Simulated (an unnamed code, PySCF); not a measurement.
The group X on cyclopropyl-X is varied. All species are isolated molecules in the gas phase. One relaxed conformer stands for each flexible species; it need not be the lowest. Strings in code marks are SMILES.

Quantity: vertical ionisation energy (energy after one electron is removed minus that of the parent at the parent's geometry), in eV.

Level 1: frozen-core MP2/def2-TZVPP // B3LYP-D3(BJ)/def2-TZVP (unnamed code)
Level 2: minus the HOMO energy of B3LYP-D3(BJ)/def2-TZVP (PySCF)
Level 3: minus the HOMO energy of HF/3-21G // B3LYP-D3(BJ)/def2-TZVP (PySCF)
Level 4: minus the HOMO energy of HF/6-31G* // B3LYP-D3(BJ)/def2-TZVP (PySCF)

```tsv
species	level 2	level 3	level 4
`[AlH2][CH]1CC1`	7.42	10.47	10.43
```

### Question
What does level 1 give for each?

### Answer

- `[AlH2][CH]1CC1`: 10.06
